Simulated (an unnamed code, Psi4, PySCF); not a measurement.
Atomisation energy: 12 cases among radicals of boron compounds, in kcal/mol, species as SMILES. Set-up: spin-orbit terms left out; non-relativistic; six Cartesian d functions in 6-31G* and its kin unless marked 5d; valence correlation only; UHF or UKS for open shells; dispersion terms only where a functional's name holds one; atomisation electronic, to ground-state atoms. CBS(X,Y): correlation extrapolated as X^-3; Hartree-Fock from the larger set (for Q and 5 zeta extrapolated as (X+1)exp(-9√X)). Ab initio and DFT rows: single points at B3LYP-D3(BJ) geometries (unnamed code).

Coupled cluster (unnamed code) is a level with limits of its own, used here on species with T1 under 0.025 (0.045 for open shells) and stable references: (a) CCSD(T)/CBS(aug-cc-pV(T+d)Z,aug-cc-pV(Q+d)Z); (b) CCSD(T)/CBS(cc-pV(T+d)Z,cc-pV(Q+d)Z); (c) CCSD(T)/CBS(cc-pV(Q+d)Z,cc-pV(5+d)Z).

| species | atoms | coupled cluster | difference of BP86/def2-SVP (PySCF) | difference of PBE0/6-31G* (unnamed code) | difference of wB97X-D/6-31G* (Psi4) | difference of MP2/STO-3G (unnamed code) | difference of B3PW91/6-31G* (5d) (PySCF) | difference of r2SCAN-D4/def2-TZVPD (unnamed code + dftd4) | difference of wB97M-V/def2-TZVPD (unnamed code) |
|---|---|---|---|---|---|---|---|---|---|
| [NH]B(Cl)Cl | 5 | 398.2 (c) | 24.3 | 5.4 | -0.5 | -42.4 | 1.1 | 12.6 | 7.7 |
| OB(O)[NH] | 7 | 663.5 (a) | 27.6 | -13.3 | -12.1 | -124.1 | -14.1 | 4.5 | 3.5 |
| [NH]B(N)O | 8 | 725.9 (a) | 33.1 | -10.5 | -10.1 | -121.4 | -11.5 | 4.7 | 7.0 |
| CB([O])O | 8 | 768.8 (a) | 33.5 | 1.1 | 0.1 | -32.0 | -0.2 | 10.6 | 4.5 |
| O[B]NC | 9 | 819.7 (b) | 36.5 | -2.0 | -4.2 | -59.9 | -3.8 | 7.4 | 4.3 |
| COB([O])O | 9 | 887.5 (b) | 38.5 | -1.4 | -10.9 | -81.2 | -3.2 | 8.9 | 4.0 |
| C[B]OC | 10 | 913.3 (b) | 36.7 | 8.0 | 3.9 | 18.6 | 6.0 | 10.7 | 3.6 |
| CC[B]O | 10 | 922.8 (b) | 34.4 | 3.7 | 0.0 | 6.1 | 1.0 | 9.4 | 3.2 |
| [CH2]B(N)N | 10 | 902.7 (a) | 35.9 | -4.7 | -6.6 | -62.3 | -6.7 | 6.5 | 8.4 |
| [B](NC)C | 11 | 980.0 (b) | 40.8 | 8.6 | 3.2 | 13.8 | 5.8 | 9.6 | 5.8 |
| CC[B]N | 11 | 984.6 (b) | 38.6 | 5.9 | 0.9 | 7.6 | 2.8 | 9.0 | 5.7 |
| B(N)(N)C[CH2] | 13 | 1192.1 (b) | 45.6 | -1.0 | -4.4 | -50.5 | -5.0 | 8.0 | 9.6 |

```tsv
level	cases	mean signed difference	mean absolute difference	median absolute difference	largest absolute difference
BP86/def2-SVP (PySCF)	12	35.46	35.46	36.20	45.6
PBE0/6-31G* (unnamed code)	12	-0.02	5.47	5.05	13.3
wB97X-D/6-31G* (Psi4)	12	-3.39	4.74	4.05	12.1
MP2/STO-3G (unnamed code)	12	-43.97	51.66	46.45	124.1
B3PW91/6-31G* (5d) (PySCF)	12	-2.32	5.10	4.40	14.1
r2SCAN-D4/def2-TZVPD (unnamed code + dftd4)	12	8.49	8.49	8.95	12.6
wB97M-V/def2-TZVPD (unnamed code)	12	5.61	5.61	5.10	9.6
```

BP86/def2-SVP lies above in 12 of 12 cases and within 2 kcal/mol in 0; mean signed difference 35.46 kcal/mol, mean absolute 35.46 kcal/mol (32.25 over the 6 cases of up to 9 atoms, 38.67 over the larger). These figures hold for the species listed. A straight line through its differences against the number of atoms has a slope of 2.55 kcal/mol an atom.

How the rows were picked: cases drawn at random among the computed members of the class with clean coupled-cluster diagnostics. The batch they came from held 53 cases of this property in the class: 0 with a tabulated value, 44 with clean coupled cluster alone, 9 with neither, which enter no statistics. The levels are drawn from those run on every case listed, the commonest habits more often. No case is left out for the size of its miss. Left out are saddle points of the reference geometry, anions that the best level run finds unbound, excited spin states, species near biochemistry, 298 K rows of species without real B3LYP wavenumbers, cases with under five habitual levels, runs that failed or that the program found above a lower state of the same kind, table entries that another table contradicts, and a share of species set aside by lot.
